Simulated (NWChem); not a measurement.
|  | SMILES | formula | geometry optimised at |
|---|---|---|---|
| A | [Cl][Zr]([Cl])([Cl])[Cl] | ZrCl4 | PBE0/def2-SVP |
| B | Cl[SiH3] | SiH3Cl | PBE0/def2-SVP |
| C | [O]=[Ba] | BaO | PBE0-D3(BJ)/def2-TZVP |
| D | OB1C=C[C@H]1F | C3H4BFO | PBE0/def2-SVP |

Task: Rank by dipole moment, lowest first, as NWChem gives it at B3LYP/def2-SVP; def2 core potentials past Kr. Flexible species stand in one conformer each, which need not be the lowest.

Result: A (0.00 D), D (0.86 D), B (1.29 D), C (7.34 D)
